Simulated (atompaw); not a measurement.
# Zr: PAW (atompaw) pseudisation with PBE, scalar-relativistic reference atom.

Zr (Z = 40), PAW, made with atompaw 4.2.0.5 (PBE, scalar-relativistic). Core [Kr], reference 4d2 5s2 5p0. Waves: 5s (bound): rc 3.00 bohr; 5s channel at 1.65 Ry: rc 3.00 bohr; 5p (bound, empty): rc 3.00 bohr; 5p channel at 0.85 Ry: rc 3.00 bohr; 4d (bound): rc 3.00 bohr; 4d channel at 0.15 Ry: rc 2.65 bohr. Local part: bessel scheme, radius 2.85 bohr. Core correction: smooth core density matched at 1.85 bohr. Augmentation charge: besselshape compensation charge, radius 2.70 bohr; PAW radius 3.00 bohr; waves and projectors: custom polynom2 7 10 vanderbiltortho.

Task: Does the generator finish with these settings?

Result: Yes, a potential is produced.

Task: Estimate the cutoffs (Ry, on a coarse ladder) from which the occupation-weighted sum of valence levels, in a spherical-Bessel basis at the reference potential, stays within 10 and 1 mRy of its value at 400 Ry.

Result: 12 Ry and 30 Ry.

Task: What does a ghost test show?

Result: No extra level below or beside the all-electron valence levels (s, p, d, f tested). The logarithmic derivative shows an extra or strongly shifted pseudo pole above the reference energy (p near 1.35 Ry).

Task: Is the overlap operator S = 1 + Σ q|β⟩⟨β| positive definite (Bessel basis up to 400 Ry)?

Result: Yes: its lowest eigenvalue is 0.61 (s channel).

Task: Which valence shell sets the plane-wave cutoff?

Result: 4d: its level needs 21 Ry to come within 1 mRy, against 6 Ry for 5s.

Time and hardware: the atompaw run behind this took 4.9 s of wall time on one thread (processor not recorded).
